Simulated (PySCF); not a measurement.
C$_{3}$H$_{6}$BBr, singlet, at a GFN2-xTB geometry; M062X/6-31G, IEF-PCM(n-hexane) run with PySCF.

Input for PySCF:
```python
from pyscf import gto, scf, dft, solvent

mol = gto.M(
    atom='''
B     0.23861867    0.40037231   -0.38262413
Br   -0.37764212   -0.52853109    1.14377344
C     0.72939133    1.88495244   -0.19598401
H     1.28190523    2.28278696   -1.04343327
H     1.35157906    2.00033066    0.69205054
H    -0.13067631    2.54041761   -0.03934291
C     0.19072213   -0.35230929   -1.73565209
C     0.48437322    0.17602514   -2.92386740
H    -0.12080738   -1.39334964   -1.72688379
H     0.42001622   -0.38867801   -3.84061700
H     0.79544407    1.20320937   -3.02770217
''',
    basis='6-31g',
    verbose=4,
)

mf = dft.RKS(mol)
mf.xc = 'm062x'
mf = mf.PCM()
mf.with_solvent.method = 'IEF-PCM'
mf.with_solvent.eps = 1.8819
mf.with_solvent.vdw_scale = 1.4
mf.kernel()
```

Q: What does PySCF print? Leave out banner, timings and long lists.

A: 
```
PySCF version 2.14.0

[INPUT] verbose = 4
[INPUT] num. atoms = 11
[INPUT] num. electrons = 64
[INPUT] charge = 0
[INPUT] spin (= nelec alpha-beta = 2S) = 0
[INPUT] symmetry False subgroup None
[INPUT] Mole.unit = angstrom
[INPUT] Symbol           X                Y                Z      unit          X                Y                Z       unit  Magmom
[...]
nuclear repulsion = 273.82473805037
number of shells = 43
number of NR pGTOs = 202
number of NR cGTOs = 75
basis = 6-31g
ecp = {}

******** <class 'pyscf.solvent._attach_solvent.PCMRKS'> ********
method = PCMRKS
initial guess = minao
damping factor = 0
level_shift factor = 0
DIIS = <class 'pyscf.scf.diis.CDIIS'>
diis_start_cycle = 1
diis_space = 8
diis_damp = 0
SCF conv_tol = 1e-09
SCF conv_tol_grad = None
SCF max_cycles = 50
direct_scf = True
direct_scf_tol = 1e-13
XC library pyscf.dft.libxc version 7.1.2
    S. Lehtola, C. Steigemann, M. J. T. Oliveira, and M. A. L. Marques,  SoftwareX 7, 1–5 (2018)
XC functionals = m062x
    Y. Zhao and D. G. Truhlar,  Theor. Chem. Acc. 120, 215 (2008)
    Y. Zhao and D. G. Truhlar,  Theor. Chem. Acc. 120, 215 (2008)
radial grids:
    Treutler-Ahlrichs [JCP 102, 346 (1995); DOI:10.1063/1.469408] (M4) radial grids

becke partition: Becke, JCP 88, 2547 (1988); DOI:10.1063/1.454033
pruning grids: <function nwchem_prune>
grids dens level: 3
symmetrized grids: False
atomic radii adjust function: <function treutler_atomic_radii_adjust>
small_rho_cutoff = 0
******** <class 'pyscf.solvent.pcm.PCM'> (In testing) ********

WARN: PCM is an experimental feature. It is still in testing.
Features and APIs may be changed in the future.

lebedev_order = 29 (302 grids per sphere)
eps = 1.8819
frozen = False
Set gradient conv threshold to 3.16228e-05
Initial guess from minao.
tot grids = 135672
PCM E_diel = -7.58929948364268e-05
Solvent Energy = -7.58929948364268e-05
init E= -2716.04931429566
[...]
PCM E_diel = -0.00180853267916636
Solvent Energy = -0.00180853267916636
cycle= 1 E= -2716.48343117088  delta_E= -0.434  |g|= 0.383  |ddm|= 2.98
[...]
PCM E_diel = -0.000584081057667193
Solvent Energy = -0.000584081057667193
cycle= 2 E= -2716.50285919685  delta_E= -0.0194  |g|= 0.269  |ddm|= 0.766
[...]
PCM E_diel = -0.000891048568128418
Solvent Energy = -0.000891048568128418
cycle= 3 E= -2716.51642028752  delta_E= -0.0136  |g|= 0.0263  |ddm|= 0.267
[...]
PCM E_diel = -0.000841754860883148
Solvent Energy = -0.000841754860883148
cycle= 4 E= -2716.51653908881  delta_E= -0.000119  |g|= 0.0208  |ddm|= 0.0489
[...]
PCM E_diel = -0.000861120548908675
Solvent Energy = -0.000861120548908675
cycle= 5 E= -2716.51664786337  delta_E= -0.000109  |g|= 0.00252  |ddm|= 0.022
[...]
PCM E_diel = -0.000855700161830758
Solvent Energy = -0.000855700161830758
cycle= 6 E= -2716.51665008948  delta_E= -2.23e-06  |g|= 0.000948  |ddm|= 0.00501
[...]
PCM E_diel = -0.000855761224024266
Solvent Energy = -0.000855761224024266
cycle= 7 E= -2716.51665033844  delta_E= -2.49e-07  |g|= 0.000152  |ddm|= 0.00146
[...]
PCM E_diel = -0.000855773205857317
Solvent Energy = -0.000855773205857317
cycle= 8 E= -2716.51665034892  delta_E= -1.05e-08  |g|= 6.26e-05  |ddm|= 0.000389
[...]
PCM E_diel = -0.000855805323074325
Solvent Energy = -0.000855805323074325
cycle= 9 E= -2716.51665035031  delta_E= -1.39e-09  |g|= 1.9e-05  |ddm|= 0.000103
[...]
PCM E_diel = -0.000855774501935194
Solvent Energy = -0.000855774501935194
cycle= 10 E= -2716.51665035049  delta_E= -1.79e-10  |g|= 2.73e-06  |ddm|= 4.28e-05
[...]
PCM E_diel = -0.000855783807323528
Solvent Energy = -0.000855783807323528
Extra cycle  E= -2716.51665035048  delta_E= 1.18e-11  |g|= 2.18e-06  |ddm|= 8.52e-06
converged SCF energy = -2716.51665035048
```
